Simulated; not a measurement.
The fermium ion Fm2+ inside a hard spherical wall (all orbitals vanish at R), configuration held at [Rn] 5f12 and not refilled when levels cross. Method: scalar-relativistic Kohn-Sham, r2SCAN, spin-polarised, spherical densities, finite nucleus; open shells are filled with parallel spins first (spin-orbit coupling, left out, can overturn this in heavy ions); meta-GGA in the generalised Kohn-Sham scheme; Fermi nuclear charge, rms radius 5.89 fm (estimated from 0.836 A^(1/3) + 0.57 fm); computed with a radial shooting solver on a logarithmic mesh with Libxc functionals. Eigenvalues in eV for spin up, with the zero of energy where the potential of the charges vanishes at infinity; a dash marks a level that is unbound or too diffuse for the functional's potential to be trusted. A positive occupied level is held by the wall or, in an anion where self-interaction has pushed it up, behind a barrier. The pressure on the wall is -dE/dV.

| R (bohr) | E (hartree) | kinetic (hartree) | e(5d) | e(6s) | e(6p) | e(5f) | e(7s, empty) | e(6d, empty) | pressure (GPa) |
|---|---|---|---|---|---|---|---|---|---|
| free | -34696.2227 | 42395.523 | -154.62 | -76.465 | -40.770 | -20.353 | -14.871 | -12.585 | 0 |
| 20 | -34696.2227 | 42395.523 | -154.62 | -76.465 | -40.770 | -20.353 | -14.871 | -12.585 | < 0.0001 |
| 12 | -34696.2227 | 42395.523 | -154.62 | -76.465 | -40.770 | -20.353 | -14.871 | -12.585 | < 0.0001 |
| 8 | -34696.2227 | 42395.523 | -154.62 | -76.465 | -40.769 | -20.352 | -14.847 | -12.572 | 0.000490 |
| 6 | -34696.2222 | 42395.528 | -154.59 | -76.440 | -40.749 | -20.325 | -14.417 | -12.384 | 0.0685 |
| 3.5 | -34696.0376 | 42396.972 | -151.59 | -74.062 | -38.398 | -17.569 | -0.504 | -6.149 | 90.0 |
| 2 | -34685.6067 | 42448.908 | -110.02 | -35.667 | 11.798 | 23.297 | 157.47 | 71.883 | 18200 |

Run times: 7 timed runs behind this needed 0.35 to 0.46 s of wall time each (median 0.44 s), on one thread (processor not recorded).
